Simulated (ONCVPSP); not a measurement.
# How hard is this Am (Z = 95) ONCV potential?

```
Element                 : americium
Generator               : ONCVPSP 4.0.1
Type                    : optimised norm-conserving Vanderbilt (ONCV)
Functional              : LDA (Perdew-Wang 92)
Relativity              : scalar-relativistic
Frozen core             : [Xe] 4f14 5d10
Valence charge          : 17
Reference configuration : 5f7 6s2 6p6 7s1.5 7p0.5
Partial waves           : 6s+7s: rc 2.50 bohr, ncon 4, nbas 8, qcut 4.1 1/bohr, 3 projectors, debl 3.1 Ha; 6p+7p: rc 2.50 bohr, ncon 4, nbas 8, qcut 5.2 1/bohr, 2 projectors; d scattering state at 0.12 Ha: rc 2.10 bohr, ncon 5, nbas 8, qcut 4.6 1/bohr, 2 projectors, debl 1.3 Ha; 5f: rc 1.80 bohr, ncon 5, nbas 10, qcut 9.5 1/bohr, 2 projectors, debl 2.6 Ha
Local potential         : polynomial inside 1.20 bohr (lpopt 4, dvloc0 1 Ha)
Core correction         : Teter function, fcfact 4, rcfact 1.8
```

In the d channel the program set the typed energies aside and used 0.050, 1.350 Ha.

**Question.** For each optimised wave give the share of its norm inside rc, the residual kinetic energy above qcut (Ha) and the cutoffs (Ha) for errors of 10, 1, 0.1 and 0.01 mHa per electron.

**Answer.**

| wave | norm inside rc | residual KE | 10 mHa | 1 mHa | 0.1 mHa | 0.01 mHa |
| --- | --- | --- | --- | --- | --- | --- |
| 6s | 0.983 | 3.5e-05 | 2.6 | 4.4 | 7.4 | 22.5 |
| 7s | 0.116 | 1.1e-04 | 2.3 | 5.8 | 8.9 | 31.3 |
| s projector 3 | 0.149 | 7.2e-03 | 8.2 | 13.8 | 40.0 | 47.3 |
| 6p | 0.896 | 1.9e-06 | 3.9 | 5.9 | 10.3 | 12.1 |
| 7p | 0.027 | 8.0e-07 | 2.5 | 4.0 | 8.3 | 11.2 |
| d projector 1 | 0.379 | 1.7e-04 | 3.9 | 5.6 | 11.8 | 29.4 |
| d projector 2 | 0.251 | 4.2e-03 | 5.5 | 50.8 | 64.7 | 71.8 |
| 5f | 0.804 | 2.1e-05 | 32.6 | 38.0 | 42.2 | 64.7 |
| f projector 2 | 0.134 | 8.6e-05 | 33.2 | 39.5 | 44.7 | 109.6 |

The occupied waves need 38 Ha and 42 Ha for 1 and 0.1 mHa. Note: no bound ghost flagged; GHOST(+) flagged for p at 74.9 eV, s at 80.9 eV, d at 122.5 eV.

The ONCVPSP run behind this took 9.7 s on one thread (processor not recorded).
